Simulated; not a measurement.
The same group exchange along the group Cl, Br, I.

Computed with an electronic-structure code on PBE0-D4/def2-TZVP structures; ΔE is electronic, products minus reactants. CCSD(T)/CBS adds triple-zeta CCSD(T) − MP2 to the extrapolated MP2 energy (def2 sets, frozen cores). Functionals use def2-TZVPP. Elements past krypton have def2 core potentials. For Br, I outer-core shells are correlated without core-valence functions, which leaves a few kJ/mol of doubt a bond. Scalar relativity is left out up to krypton. Each species was taken in one conformer, which may not be the lowest.

| reaction | CCSD(T)/CBS(def2) (eV) |
| --- | --- |
| `BCCCl` + `C#CC[SiH3]` → `BC([SiH3])C#C` + `CCCl` | -0.22 |
| `BCCBr` + `C#CC[SiH3]` → `BC([SiH3])C#C` + `CCBr` | ? |
| `BCCI` + `C#CC[SiH3]` → `BC([SiH3])C#C` + `CCI` | -0.22 |

(1) Fill in the missing values. (Estimate.)

Largest T1 diagnostic: 0.013, for `BC([SiH3])C#C`.

## Answers

(1) The program gave: `BCCBr` + `C#CC[SiH3]` → `BC([SiH3])C#C` + `CCBr`: -0.21 eV.

Wall-clock times of runs on species here: PBE0-D4/def2-TZVP vibrational analysis (5 runs), 51 s to 2 min each. They ran on 2 to 4 threads of various AMD EPYC and Arm Neoverse processors (where recorded). Some shared hosts; development build.
